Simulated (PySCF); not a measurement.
Species: C3H10BN.
Bonds: C1–C2, C2–C3, C3–B4, B4–N5. Hydrogens: H6, H7, H8 on C1; H9, H10 on C2; H11, H12 on C3; H13 on B4; H14, H15 on N5.

Torsions of this conformer, `[CH3:1][CH2:2][CH2:3][BH:4][NH2:5]`: C1–C2–C3–B4 180°, C2–C3–B4–N5 0°, H–N5–B4–C3 0°, H–N5–B4–C3 180°.

The closed-shell ground state was solved at several levels (PySCF, density fitting, gas phase, non-relativistic). One conformer (not necessarily the lowest) at the PBE0-D3(BJ)/def2-SVP geometry, without solvent, vibrations or thermal averaging.

```json
{"level": "CAM-B3LYP/def2-SVPD", "basis functions": "180", "total energy (Eh)": "-199.7420", "HOMO (eV)": "-9.70", "LUMO (eV)": "1.07", "gap (eV)": "10.77", "dipole (D)": "1.48"}
{"level": "PBE0/pcSseg-1", "basis functions": "135", "total energy (Eh)": "-199.7156", "HOMO (eV)": "-8.25", "LUMO (eV)": "0.95", "gap (eV)": "9.20", "dipole (D)": "1.61"}
{"level": "B3LYP/pcJ-1", "basis functions": "235", "total energy (Eh)": "-200.0199", "HOMO (eV)": "-8.03", "LUMO (eV)": "0.73", "gap (eV)": "8.76", "dipole (D)": "1.65"}
```

**Question.** What might PBE0/pcSseg-2 (320 basis functions) give for the same quantities?

**Answer.** Total energy -199.8164 Eh, HOMO -8.23 eV, LUMO 0.54 eV, gap 8.77 eV, dipole 1.50 D.

**Question.** How far do the dipole and the HOMO energy spread over the levels?

**Answer.** The dipole runs from 1.48 to 1.65 D (mean 1.56 D) and the HOMO from -9.70 to -8.03 eV.

Wall times with 15 atoms in the input: PBE0/pcSseg-1 NMR shielding, 21 s; B3LYP/pcJ-1 indirect spin-spin coupling, 64 s; PBE0/pcSseg-2 NMR shielding, 81 s; TDDFT CAM-B3LYP/def2-SVPD, 3.9 min. They ran on one thread of Arm Neoverse N1. Each time covers all that its run computed. The hosts were shared with other jobs.
